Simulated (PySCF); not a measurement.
# Radial density of Fm⁷⁶⁺ (fermium, charge +76)

B2PLYP, [Ar] 3d6, high-spin 5D determinant. All numbers are calculated (PySCF 2.14, the spin-free X2C one-electron Hamiltonian (Gaussian nucleus), in an uncontracted even-tempered set (16 s from 27 bohr⁻², ratio 2.5; 13 p from 35 bohr⁻², ratio 2.5; 7 d from 35 bohr⁻², ratio 2.5; 4 f from 130 bohr⁻², ratio 2.7; 3 g from 190 bohr⁻², ratio 2.7)).

```tsv
r (bohr)	4πr²ρ (e/bohr)	4πr²(ρα − ρβ)
0.0164	126.6	0.1868
0.0275	173.9	1.7854
0.0463	170.8	10.8695
0.0779	115.9	32.1302
0.131	118.9	28.9597
0.220	15.65	3.6067
0.371	0.1062	0.0285
```

Densities and radii are taken from the X2C orbitals without a picture-change correction, which distorts them close to the nucleus.

Spin-orbit coupling is strong in this species (close to jj coupling), so the high-spin LS determinant is a model state, not a physical level.
